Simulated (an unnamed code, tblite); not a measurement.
Cost and result up the ladder for Cu(NCMe)(SH) (C2H4CuNS) (9 atoms). Charge 0, multiplicity 1. Geometry: PBE-D4/def2-SVP.

```xyz
9

Cu   -1.811   -0.217   -1.156
N    -0.338    0.024   -0.107
C     0.607    0.181    0.572
C     1.769    0.377    1.416
H     1.476    0.885    2.357
H     2.526    1.003    0.900
H     2.233   -0.597    1.673
S    -3.570   -0.473   -2.352
H    -2.891   -1.183   -3.301
```

The unnamed code on 4 threads of Arm Neoverse V2 on a shared host; xTB runs through tblite. Times are rough, summed over both states, and most runs start from the orbitals of an earlier one. PBE0-D4/def2-TZVP serves as the yardstick here, not as an exact answer. The other state is a doublet.

The xTB rows come from tblite.

Raw xTB energies of ions are shifted by several eV.

```csv
level,functions,wall time,vertical IE (eV),difference from PBE0-D4/def2-TZVP (eV)
GFN1-xTB,38,-,12.87,5.39
GFN2-xTB,34,-,12.19,4.71
PBE-D4/def2-TZVP,199,5.4 s,7.50,0.02
PBE0-D4/def2-TZVP (with forces),199,11 s,7.48,0.00
r2SCAN-D4/def2-TZVP,199,12 s,7.46,-0.02
```
